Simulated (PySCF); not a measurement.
**Radial density of At³⁺ (astatine, charge +3)**

UHF, [Xe] 4f14 5d10 6s2 6p2, high-spin 3P determinant. Computed with PySCF 2.14 in ANO-RCC-VTZP (8s7p5d3f2g, 93 functions), with the spin-free X2C one-electron Hamiltonian (Gaussian nucleus).

| r (bohr) | 4πr²ρ (e/bohr) | 4πr²(ρα − ρβ) |
| --- | --- | --- |
| 0.0186 | 105.0 | 0.0204 |
| 0.0313 | 134.4 | 0.0326 |
| 0.0527 | 159.5 | 0.0029 |
| 0.0887 | 127.8 | 0.0091 |
| 0.149 | 147.2 | 0.0333 |
| 0.251 | 89.78 | 0.0554 |
| 0.422 | 85.24 | -0.0019 |
| 0.710 | 30.90 | 0.2536 |
| 1.19 | 15.14 | 0.0440 |
| 2.01 | 3.563 | 1.2353 |
| 3.38 | 0.4159 | 0.3115 |
| 5.68 | 0.002418 | 0.0024 |
| 9.55 | 0.0003129 | 0.0003 |

Densities and radii are taken from the X2C orbitals without a picture-change correction, which distorts them close to the nucleus.

Spin-orbit coupling is strong in this species (close to jj coupling), so the high-spin LS determinant is a model state, not a physical level.
